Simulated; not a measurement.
Question: Rf I, configuration [Rn] 5f14 6d1 7s2 7d1 (not the ground configuration). All-electron calculation, scalar-relativistic Kohn-Sham, PBE, spin-polarised, spherical densities, finite nucleus; open shells are filled with parallel spins first (spin-orbit coupling, left out, can overturn this in heavy ions); Fermi nuclear charge, rms radius 5.95 fm (estimated from 0.836 A^(1/3) + 0.57 fm). Program: a radial shooting solver on a logarithmic mesh with Libxc functionals. Some entries of the table are withheld. Estimate them.

orbital,occ.,eigenvalue (hartree),<r^2> (bohr^2)
1s down,1,-5793.561,0.0001812
1s up,1,-5793.561,0.0001812
2s up,1,-1138.666,0.002660
2s down,1,-1138.665,0.002660
2p up,3,-897.3298,0.002577
2p down,3,-897.3293,0.002577
3s up,1,-298.5385,0.01713
3s down,1,-298.5384,0.01713
3p up,3,-233.3164,0.01949
3p down,3,-233.3163,0.01949
3d up,5,-187.2344,0.01645
3d down,5,-187.2341,0.01645
4s up,1,-81.49945,0.07716
4s down,1,-81.49907,0.07716
4p up,3,-60.31343,0.09384
4p down,3,-60.31307,0.09384
4d up,5,-42.74768,0.1013
4d down,5,-42.74724,0.1012
4f up,7,-25.45071,0.09405
4f down,7,-25.45034,0.09405
5s up,1,-19.44673,0.3085
5s down,1,-19.44580,0.3085
5p up,3,-12.56947,0.4037
5p down,3,-12.56878,0.4037
5d up,5,-6.43355,0.5374
5d down,5,-6.43293,0.5373
6s up,1,-3.04335,1.455
6s down,1,-3.03648,1.450
6p up,3,-1.43583,(1)
6p down,3,-1.42096,(2)
5f up,7,(3),1.067
5f down,7,(4),1.059
7s up,1,-0.36491,(5)
7s down,1,-0.34383,(6)
6d up,1,-0.25175,7.085
6d down,0,-0.22949,7.260
7d up,1,-0.02956,128.8

Answer: 
(1) 6p up <r^2> (bohr^2): 2.385
(2) 6p down <r^2> (bohr^2): 2.370
(3) 5f up eigenvalue (hartree): -0.84919
(4) 5f down eigenvalue (hartree): -0.84533
(5) 7s up <r^2> (bohr^2): 10.30
(6) 7s down <r^2> (bohr^2): 10.53

The calculation behind this took 0.43 s of wall time on one thread (processor not recorded).
